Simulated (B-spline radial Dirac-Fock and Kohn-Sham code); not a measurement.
Subshell cross sections of Cm²⁺, photon energy 1000 eV

System: Cm²⁺, configuration [Rn] 5f8.

These are calculated numbers from a radial atomic solver; the model is independent-particle photoionisation in a Dirac-Hartree-Slater potential with a Latter tail, all multipoles, thresholds from Dirac-Fock ΔSCF. The asymmetry parameter β is from the dipole term alone. Kinetic energies are from the vacuum level. Open shells are spread statistically over j, without multiplet splitting.

The last column is dσ/dΩ = σ/(4π) · [1 − (β/2) P₂(cos θ)] at θ = 0° from the beam of unpolarised light.

```
  subshell  electrons  binding (eV)  kinetic (eV)  σ (kb)      β  dσ/dΩ (kb/sr)
N4 (4d3/2)          4         941.8         58.19     210  -0.15           18.0
N5 (4d5/2)          6         888.3         111.7     358  -0.23           31.8
N6 (4f5/2)          6         505.8         494.2     933   0.55           53.7
N7 (4f7/2)          8         491.8         508.2    1220   0.60           67.8
   O1 (5s)          2         407.0         593.0    18.7   1.31          0.510
O2 (5p1/2)          2         332.1         667.9    13.6   0.68          0.716
O3 (5p3/2)          4         259.9         740.1    63.1   0.89           2.79
O4 (5d3/2)          4         147.7         852.3    62.2   0.61           3.45
O5 (5d5/2)          6         136.8         863.2    96.6   1.00           3.85
O6 (5f5/2)       3.43         20.87         979.1    42.6   0.91           1.85
O7 (5f7/2)       4.57         19.53         980.5    53.8   0.94           2.27
   P1 (6s)          2         74.60         925.4    4.42   1.44         0.0988
P2 (6p1/2)          2         50.75         949.3    2.87   0.97          0.118
P3 (6p3/2)          4         38.80         961.2    10.4   1.04          0.396
```

Branching ratios of the spin-orbit partners (statistical value in brackets): 4d 1.70 (1.50), 4f 1.30 (1.33), 5p 4.63 (2.00), 5d 1.55 (1.50), 5f 1.26 (1.33), 6p 3.62 (2.00).
